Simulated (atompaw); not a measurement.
**Pt: PAW (atompaw) pseudisation with PBE, scalar-relativistic reference atom.**

```
Element                 : Pt (Z = 78)
Generator               : atompaw 4.2.0.5
Type                    : PAW
Functional              : PBE
Relativity              : scalar-relativistic
Frozen core             : [Xe] 4f14
Valence charge          : 10
Reference configuration : 5d9.5 6s0.5 6p0
Partial waves           : 6s (bound): rc 2.40 bohr; 6s channel at 1.7 Ry: rc 2.60 bohr; 6p (bound, empty): rc 2.60 bohr; 6p channel at 1.5 Ry: rc 2.60 bohr; 5d (bound): rc 2.60 bohr; 5d channel at 4.6 Ry: rc 2.60 bohr
Local potential         : troulliermartins scheme with l = 3 at 1 Ry, radius 2.15 bohr
Core correction         : smooth core density matched at 2.35 bohr
Augmentation charge     : besselshape compensation charge, radius 2.15 bohr; PAW radius 2.60 bohr; waves and projectors: custom polynom vanderbiltortho
```

All-electron outer shells of the reference configuration (PBE, scalar-relativistic, ld1.x):

```tsv
shell	level (eV)	outermost node (bohr)	outermost maximum (bohr)
4f	-68.79	–	0.38
5p	-54.84	0.53	0.98
5d	-5.27	0.57	1.28
6s	-5.26	1.14	2.41
6p	-0.69	1.37	3.83
```

Is a potential produced?

No. atompaw 4.2.0.5 stopped with "atompaw: The overlap operator has at least one negative eigenvalue!": the overlap operator built from these waves and projectors is not positive definite.

Cost: the atompaw run behind this lasted 13 s of wall time on one thread (processor not recorded).
